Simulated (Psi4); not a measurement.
The Psi4 input:
```
memory 2 GB

molecule mol {
0 2
  C     0.007376   -0.542581   -0.035516
  O    -0.023996    0.767211    0.026174
  H     1.056498   -0.912751    0.044622
  H    -0.435222   -0.988122    0.886279
  H    -0.473558   -0.981330   -0.927194
}

set basis 6-31g*
set reference uks
set scf_type pk
set puream true
set d_convergence 1e-8
set dft_radial_points 99
set dft_spherical_points 590

energy('blyp')
print_variables()
```

Problem. What is the computed total energy (BLYP/6-31G* run with Psi4 1.11)?

Solution. -115.0057 Eh

Problem. Estimate the <S^2> that BLYP/6-31G* returns for this input.

Solution. 0.752

Problem. Give the number of basis functions at the level BLYP/6-31G*.

Solution. 34

Problem. What is the nuclear repulsion energy at this geometry, whatever the functional and basis?

Solution. 35.1391 Eh

The total energy and <S^2> belong to the state on which the SCF converged, which isn't shown to be the lowest.
